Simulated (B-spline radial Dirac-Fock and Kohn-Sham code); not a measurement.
Auger decay of the 2s hole in Ac

System: the free actinium atom, 1s2 2s2 2p6 3s2 3p6 3d10 4s2 4p6 4d10 4f14 5s2 5p6 5d10 6s2 6p6 6d2 7s1 (not the ground configuration).

The computed values come from a radial finite-basis atomic code: independent-particle rates on relativistic LDA orbitals of the hole state (multipoles up to L = 3, Coulomb Auger matrix elements, transition energies from Dirac-Fock). Kinetic energies are configuration averages from the vacuum level; the two-hole energies are estimated from single-hole states.

| transition | kinetic energy (eV) | width (meV) | share (%) |
| --- | --- | --- | --- |
| L1-L2N4 | 37.43 | 78.7 | 0.6 |
| L1-L2N5 | 73.40 | 95.7 | 0.7 |
| L1-L2N6 | 408.9 | 203 | 1.5 |
| L1-L2N7 | 418.2 | 271 | 2.0 |
| L1-L2O1 | 461.6 | 76.0 | 0.6 |
| L1-L3M4 | 475.2 | 3440 | 25.6 |
| L1-L3M5 | 636.0 | 4280 | 31.8 |
| L1-L3N1 | 2650.1 | 252 | 1.9 |
| L1-L3N2 | 2803.1 | 102 | 0.8 |
| L1-L3N3 | 3000.6 | 128 | 1.0 |
| L1-L3N4 | 3248.2 | 492 | 3.7 |
| L1-L3N5 | 3286.3 | 587 | 4.4 |
| L1-L3N6 | 3620.2 | 351 | 2.6 |
| L1-L3N7 | 3629.5 | 427 | 3.2 |
| L1-L3O4 | 3872.9 | 85.3 | 0.6 |
| L1-L3O5 | 3879.9 | 100 | 0.7 |
| L1-M1M1 | 9739.7 | 75.8 | 0.6 |
| L1-M1M2 | 10099.5 | 158 | 1.2 |
| L1-M1M3 | 10845.5 | 237 | 1.8 |
| L1-M1M4 | 11379.7 | 178 | 1.3 |
| L1-M1M5 | 11531.9 | 218 | 1.6 |
| L1-M2M5 | 11872.3 | 85.4 | 0.6 |
| L1-M4M5 | 13158.9 | 300 | 2.2 |
| L1-M5M5 | 13313.0 | 78.3 | 0.6 |

Coster-Kronig rates are the weakest part of this model and often come out 1.5 to 2.5 times too large. The listed channels hold 91 % of the non-radiative rate. Summed by principal shells, of 13.5 eV in all: LLM 57.4 %, LLN 22.2 %, LMM 10.3 %, LMN 4.4 %, LLO 3.7 %, LMO 0.8 %.
